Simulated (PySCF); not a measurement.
**cyclo-(F2SnNH)4: computed shieldings and shifts**

cyclo-(F2SnNH)4, F8H4N4Sn4, point group C1.

Geometry:
```csv
atom,x (Å),y (Å),z (Å)
Sn1,-1.722,1.176,1.105
F2,-3.146,2.464,1.082
F3,-1.620,0.616,2.938
N4,-2.006,-0.414,-0.074
Sn5,-1.262,-0.468,-1.935
F6,-1.332,1.264,-2.763
F7,-2.348,-1.591,-3.051
N8,0.626,-1.083,-1.713
Sn9,1.183,-2.008,-0.024
F10,2.761,-3.052,-0.356
F11,-0.115,-3.299,0.557
N12,1.460,-0.591,1.358
Sn13,1.756,1.328,0.863
F14,2.938,1.560,-0.632
F15,2.642,2.201,2.327
N16,-0.051,2.063,0.447
H17,-2.755,-1.069,0.145
H18,1.217,-1.216,-2.532
H19,1.779,-0.874,2.283
H20,-0.141,3.006,0.075
```

GIAO calculations in PySCF 2.14 on the PBE0-D3(BJ)/def2-SVP structure: isolated species, scalar relativity only through the core potential, equivalent atoms averaged; basis pcSseg-1 (def2-TZVP on Sn).

(1) Give the isotropic shieldings (ppm) with PBE0.

(2) And the chemical shifts, against references computed in the same way?

Results:

(1) 
| atoms | environment | PBE0 |
| --- | --- | --- |
| F2/F3/F6/F7/F10/F11/F14/F15 | fluorine bonded to Sn | 334.5 |
| N4/N8/N12/N16 | nitrogen bonded to 2 Sn, H | 230.7 |
| H17/H18/H19/H20 | hydrogen on a nitrogen bonded to 2 Sn | 29.73 |
| HOMO–LUMO gap (eV) | – | 5.54 |

(2) 
```csv
atoms,"nucleus, reference",PBE0
F2/F3/F6/F7/F10/F11/F14/F15,"¹⁹F, CFCl3",-157.2
N4/N8/N12/N16,"¹⁵N, NH3",35.0
H17/H18/H19/H20,"¹H, TMS",1.53
```

Sn is described by an effective core potential, so it has no shielding of its own here; spin–orbit effects on the atoms bonded to it, which can be large, are absent, and the values of these neighbours are rough. Unscaled 19F shifts against computed CFCl3 carry errors that often reach 10 to 50 ppm. Experimental scales use liquid or dissolved standards, which lie at an offset from isolated NH3 (liquid NH3: subtract about 20 ppm).

The PBE0/pcSseg-1 Sn:def2-TZVP NMR shielding run behind this (20 atoms in its input) took 2.5 min (wall time) on 2 threads of Intel Xeon 6975P-C, with a peak memory of 3.6 GiB. The host was shared with other jobs, which can slow a run.
